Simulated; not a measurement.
Results of a calculation; reference values are marked as such.
Species: neutral seaborgium. Configuration: [Rn] 5f14 6d4 7s2. Level of theory: scalar-relativistic Kohn-Sham, PBE, spin-polarised, spherical densities, point nucleus; open shells are filled with parallel spins first (spin-orbit coupling, left out, can overturn this in heavy ions) (a radial shooting solver on a logarithmic mesh with Libxc functionals).

X-ray form factor f0, the Fourier transform of the density (f0(0) = 106):

sin(theta)/lambda (1/angstrom)  f0 (electrons)
0.05                                   104.502
0.1                                    100.703
0.15                                    95.872
0.2                                     90.833
0.25                                    85.896
0.3                                     81.151
0.4                                     72.405
0.5                                     64.842
0.6                                     58.489
0.8                                     48.752
1                                       41.772
1.25                                    35.377
1.5                                     30.393
2                                       22.541

Cost: the calculation behind this needed 0.45 s (wall time) on one thread (processor not recorded).
